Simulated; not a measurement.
Results at the PBE0-D4/def2-TZVP geometry: LUMO energy (ωB97M-V/def2-TZVPP) 2.02 eV; HOMO energy (PBE0/def2-TZVPP) -8.96 eV; size of the dipole moment (PBE/def2-TZVPP) 1.37 D.

Each molecule was computed in one conformer, which needn't be the lowest.

(1) Which molecule gave them?
A. `FC[SiH](F)Cl`
B. `OC(O)(O)I`
C. `OCB(F)Br`
D. `FC(F)([SiH3])Cl`

Results:

(1) A. The others give `FC(F)([SiH3])Cl`: 1.53, -8.98, 1.73; `OCB(F)Br`: 1.09, -8.26, 0.59; `OC(O)(O)I`: 0.59, -7.24, 1.22.

Wall-clock time of a run on species here: PBE0-D4/def2-TZVP vibrational analysis, 89 s. It ran on 4 threads (processor not recorded). Development build of the program.
